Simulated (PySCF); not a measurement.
Field gradients from PBE0/pcSseg-1 densities (PySCF, non-relativistic) at PBE0-D3(BJ)/def2-SVP geometries, isolated species, one conformer each; χzz is the principal value of largest magnitude, with Q(14N) = 0.02044 b, Q(11B) = 0.04059 b. A larger basis could move these couplings by a tenth or more.

These 14N couplings (χzz in MHz, η) are listed in rising order: (-5.470, 0.24); (-5.167, 0.04); (-4.182, 0.01); (-2.710, 0.22); (-1.989, 0.67); (-1.752, 0.86). Assign them to: N5 (pyrrole-type nitrogen) in `[CH:1]#[C:2][c:3]1[cH:4][n:5]([SiH2:6][CH:7]2[CH2:8][CH2:9]2)[cH:10][n:11]1`; N2 (C=N nitrogen) in `[CH2:1]=[N:2]/[N:3]=[C:4](\[CH3:5])[CH2:6][CH3:7]`; the pyrrole-type nitrogen of `CCc1cn(CC)cp1`; N2 (nitrogen bonded to Al and 3 C) in `[CH3:1][N+:2]([CH3:3])([CH3:4])[AlH2-:5][N:6]1[CH2:7][CH2:8][CH2:9][CH2:10]1`; N10 (pyrrole-type nitrogen) in `[CH2:1]=[C:2]([CH3:3])[C:4]#[C:5][c:6]1[n:7][cH:8][cH:9][n:10]1[SiH3:11]`; the nitrogen bonded to P and 2 H of `Cc1cc(C)p(N)c1C`.

-5.470 MHz, η 0.24: N2 (C=N nitrogen) in `[CH2:1]=[N:2]/[N:3]=[C:4](\[CH3:5])[CH2:6][CH3:7]`; -5.167 MHz, η 0.04: the nitrogen bonded to P and 2 H of `Cc1cc(C)p(N)c1C`; -4.182 MHz, η 0.01: N2 (nitrogen bonded to Al and 3 C) in `[CH3:1][N+:2]([CH3:3])([CH3:4])[AlH2-:5][N:6]1[CH2:7][CH2:8][CH2:9][CH2:10]1`; -2.710 MHz, η 0.22: the pyrrole-type nitrogen of `CCc1cn(CC)cp1`; -1.989 MHz, η 0.67: N10 (pyrrole-type nitrogen) in `[CH2:1]=[C:2]([CH3:3])[C:4]#[C:5][c:6]1[n:7][cH:8][cH:9][n:10]1[SiH3:11]`; -1.752 MHz, η 0.86: N5 (pyrrole-type nitrogen) in `[CH:1]#[C:2][c:3]1[cH:4][n:5]([SiH2:6][CH:7]2[CH2:8][CH2:9]2)[cH:10][n:11]1`.

Question: Rank these 11B sites by the size of the quadrupole coupling, smallest first.
A. The three-coordinate boron of `BrBC1CCC1`
B. The boron bonded to 2 C and S of `CSB(C)C`
C. The three-coordinate boron of `O=CC1COBOC1`

Answer: C (3.285 MHz), B (4.384 MHz), A (4.654 MHz).

All sites together:

```
nucleus                                                                                                                site  Vzz (au)     η  χzz (MHz)
    14N           N5 (pyrrole-type nitrogen) in [CH:1]#[C:2][c:3]1[cH:4][n:5]([SiH2:6][CH:7]2[CH2:8][CH2:9]2)[cH:10][n:11]1    -0.365  0.86     -1.752
    14N                                              N2 (C=N nitrogen) in [CH2:1]=[N:2]/[N:3]=[C:4](\[CH3:5])[CH2:6][CH3:7]    -1.139  0.24     -5.470
    14N                                                                          the pyrrole-type nitrogen of CCc1cn(CC)cp1    -0.564  0.22     -2.710
    14N  N2 (nitrogen bonded to Al and 3 C) in [CH3:1][N+:2]([CH3:3])([CH3:4])[AlH2-:5][N:6]1[CH2:7][CH2:8][CH2:9][CH2:10]1    -0.871  0.01     -4.182
    14N             N10 (pyrrole-type nitrogen) in [CH2:1]=[C:2]([CH3:3])[C:4]#[C:5][c:6]1[n:7][cH:8][cH:9][n:10]1[SiH3:11]    -0.414  0.67     -1.989
    14N                                                                 the nitrogen bonded to P and 2 H of Cc1cc(C)p(N)c1C    -1.076  0.04     -5.167
    11B                                                                           the three-coordinate boron of O=CC1COBOC1     0.344  0.48      3.285
    11B                                                                             the three-coordinate boron of BrBC1CCC1     0.488  0.74      4.654
    11B                                                                            the boron bonded to 2 C and S of CSB(C)C     0.460  0.42      4.384
```

Timing: 9 timed runs behind this (PBE0/pcSseg-1 NMR shielding; inputs of 14 to 29 atoms) took 16 s to 2.1 min of wall time each (median 49 s), on one thread of various AMD EPYC, Arm Neoverse and Intel Xeon processors. The hosts were shared with other jobs.
